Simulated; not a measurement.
Results at the PBE0-D4/def2-TZVP geometry: zero-point energy (PBE0-D4/def2-TZVP) 118.1 kJ/mol; ideal-gas entropy at 298 K and 1 bar (rigid rotor, harmonic PBE0-D4/def2-TZVP) 334 J/(mol·K); size of the dipole moment (ωB97M-V/def2-TZVPP) 3.25 D.

Each molecule was computed in one conformer, which needn't be the lowest.

Which molecule gave them?
A. `COC1[SiH2][SiH2]1`
B. `BrC1BC1`
C. `CNCCN`
D. `[NH2][Al]1[O][GeH2]1`

D. The others give `CNCCN`: 365.6, 329, 1.88; `COC1[SiH2][SiH2]1`: 240.7, 355, 1.08; `BrC1BC1`: 142.4, 306, 1.82.

Wall times of runs on species here: PBE0-D4/def2-TZVP vibrational analysis (4 runs), 2.2 to 3 min each. They ran on 2 to 4 threads of various Arm Neoverse and Intel Xeon processors (where recorded). Some shared hosts; development build.
